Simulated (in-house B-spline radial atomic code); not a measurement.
Removal energies of one electron outside the [Xe] 4f14 core along the 69-electron series, with the parts due to correlation (partial-wave tail included) and to Breit and QED terms, both contained in the total; recoil is left out. Computed with an all-electron radial atomic-structure program (B-spline basis): frozen-core Dirac-Hartree-Fock with a screened correlation potential.

| ion | Z | removal energy of 5d3/2 (eV) | correlation part of 5d3/2 (eV) | Breit and QED part of 5d3/2 (eV) | removal energy of 5d5/2 (eV) | correlation part of 5d5/2 (eV) | Breit and QED part of 5d5/2 (eV) |
| --- | --- | --- | --- | --- | --- | --- | --- |
| Pt9+ | 78 | 145.31 | 1.8958 | -0.036941 | 142.93 | 1.7854 | 0.00083212 |
| Au10+ | 79 | 168.77 | 1.9393 | -0.048447 | 166.01 | 1.8274 | -0.0048472 |
| Hg11+ | 80 | 193.53 | 1.9801 | -0.061259 | 190.35 | 1.8665 | -0.011511 |
| Tl12+ | 81 | ? | ? | ? | ? | ? | ? |
| Pb13+ | 82 | 246.85 | 2.0554 | -0.090905 | 242.74 | 1.9379 | -0.027863 |
| Bi14+ | 83 | ? | ? | ? | ? | ? | ? |
| Po15+ | 84 | 305.17 | 2.1243 | -0.12614 | 299.98 | 2.0019 | -0.048389 |
| At16+ | 85 | 336.17 | 2.1568 | -0.14593 | 330.39 | 2.0318 | -0.060267 |
| Rn17+ | 86 | ? | ? | ? | ? | ? | ? |
| Fr18+ | 87 | 401.84 | 2.2184 | -0.19009 | 394.76 | 2.0876 | -0.087424 |

(1) Fill in the row of Tl12+.

(2) Fill in the row of Bi14+.

(3) Fill in the row of Rn17+.

Answers

(1) removal energy of 5d3/2 (eV): 219.56; correlation part of 5d3/2 (eV): 2.0187; Breit and QED part of 5d3/2 (eV): -0.075403; removal energy of 5d5/2 (eV): 215.93; correlation part of 5d5/2 (eV): 1.9032; Breit and QED part of 5d5/2 (eV): -0.019179.

(2) removal energy of 5d3/2 (eV): 275.39; correlation part of 5d3/2 (eV): 2.0906; Breit and QED part of 5d3/2 (eV): -0.10781; removal energy of 5d5/2 (eV): 270.76; correlation part of 5d5/2 (eV): 1.9707; Breit and QED part of 5d5/2 (eV): -0.037595.

(3) removal energy of 5d3/2 (eV): 368.4; correlation part of 5d3/2 (eV): 2.1881; Breit and QED part of 5d3/2 (eV): -0.16724; removal energy of 5d5/2 (eV): 361.99; correlation part of 5d5/2 (eV): 2.0603; Breit and QED part of 5d5/2 (eV): -0.073278.

Timing: 10 timed runs behind this needed 2.7 to 6.5 min of wall time each (median 4.4 min), on one thread (processor not recorded).
